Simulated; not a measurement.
Np II, 92 electrons, occupied as [Rn] 5f4 6d1 7s0.5 7p0.5 (fractional occupations, a model configuration). Method: scalar-relativistic Kohn-Sham, exchange-only PBE, spin-polarised, spherical densities, finite nucleus; open shells are filled with parallel spins first (spin-orbit coupling, left out, can overturn this in heavy ions); Fermi nuclear charge, rms radius 5.7436 fm; computed with a radial shooting solver on a logarithmic mesh with Libxc functionals.

X-ray form factor f0, the Fourier transform of the density (f0(0) = 92):

| sin(theta)/lambda (1/angstrom) | f0 (electrons) |
|---|---|
| 0.05 | 90.538 |
| 0.1 | 87.014 |
| 0.15 | 82.658 |
| 0.2 | 78.081 |
| 0.25 | 73.591 |
| 0.3 | 69.377 |
| 0.4 | 62.038 |
| 0.5 | 55.969 |
| 0.6 | 50.791 |
| 0.8 | 42.333 |
| 1 | 35.879 |
| 1.25 | 29.674 |
| 1.5 | 24.731 |
| 2 | 17.901 |

The run behind this took 0.39 s (wall time) on one thread (processor not recorded).
